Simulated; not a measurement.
The numbers below are computed, except where a source is named.
Correlation energies from several functionals, in hartree. Species: Am2+ [Rn] 5f7; Al2+ [Ne] 3s1; Cr [Ar] 3d5 4s1. Level of theory: non-relativistic Kohn-Sham, exchange-only PBE, spin-polarised, spherical densities, point nucleus (a radial shooting solver on a logarithmic mesh with Libxc functionals). Every spin shell is full or empty, so the densities are truly spherical. Functionals are evaluated on that one density, not self-consistently.

| functional | Am2+ | Al2+ | Cr |
|---|---|---|---|
| PW92 | -9.9546 | -0.87668 | -1.9346 |
| VWN5 | -9.9941 | -0.88120 | -1.9443 |
| PZ | -9.9583 | -0.87354 | -1.9246 |
| Wigner | -4.9721 | -0.54261 | -1.1072 |
| Chachiyo | -9.8445 | -0.86094 | -1.8980 |
| PBEsol | -6.6230 | -0.46359 | -1.1332 |
| LYP | -5.1156 | -0.44298 | -1.0063 |
| P86 | -6.6534 | -0.44052 | -1.1147 |
| PW91 | -6.3603 | -0.43371 | -1.0712 |
| AM05 | -9.4168 | -0.79050 | -1.7728 |
| TPSS | -5.9346 | -0.39313 | -0.98098 |
| revTPSS | -5.9785 | -0.40306 | -0.99982 |
| SCAN | -5.9915 | -0.38977 | -0.99023 |
| r2SCAN | -6.0026 | -0.39312 | -0.99912 |
| Tao-Mo | -5.8232 | -0.35388 | -0.92159 |

Cost: 3 timed runs behind this took 0.1 to 0.3 s of wall time each, on one thread (processor not recorded).
